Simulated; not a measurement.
Program: an electronic-structure code.

Input file:

```yaml
crystal:
  periodic: [false, false, false]
  atoms:
    - { symbol: Zn, position_ang: [-0.504924, -0.013812, -0.170741] }
    - { symbol: O, position_ang: [-0.258328, 0.345046, 1.573748] }
    - { symbol: H, position_ang: [-0.475019, -0.43086, 2.129214] }
    - { symbol: O, position_ang: [-0.855185, -0.180438, -1.916023] }
    - { symbol: H, position_ang: [-0.058462, -0.46533, -2.407335] }
    - { symbol: H, position_ang: [2.607307, -0.821701, 1.843685] }
    - { symbol: H, position_ang: [1.922711, -0.473505, 1.775252] }
basis:
  gaussian: { orbitals: def2-SVP }
hamiltonian:
  xc: blyp
  dispersion: d4
neb:
  order_check: false
  images: 5
  f_tol: 0.2
  max_iterations: 8
  final_atoms:
    - { symbol: Zn, position_ang: [1.35970404, -0.31393597, 0.02393725] }
    - { symbol: O, position_ang: [-0.0749821, 0.07321138, 1.71765353] }
    - { symbol: H, position_ang: [-0.68486108, -0.00803053, 0.9196195] }
    - { symbol: O, position_ang: [-0.33687297, -0.46797866, -0.7063545] }
    - { symbol: H, position_ang: [-0.48941983, -0.26977944, -1.64702301] }
    - { symbol: H, position_ang: [2.87100025, -0.33109807, 0.26668295] }
  initial_path: idpp
```

Run as:

```bash
$ dft run input.yaml --threads 1 --pin off --max-ram 2048MiB --backend cpu --events-out ev --progress --plain --runs-dir out
```

**Question.** What happens when this is run?

**Answer.** The program refused the input.

```
Error: invalid value for `neb.final_atoms`: lists 6 atoms but crystal.atoms has 7 — the final endpoint must contain the same atoms in the same order
```

Timing: the BLYP-D4/def2-SVP path search behind this (7 atoms in its input) lasted 0.02 s of wall time on one thread of Arm Neoverse V2. The host was shared, and the program was a development build.
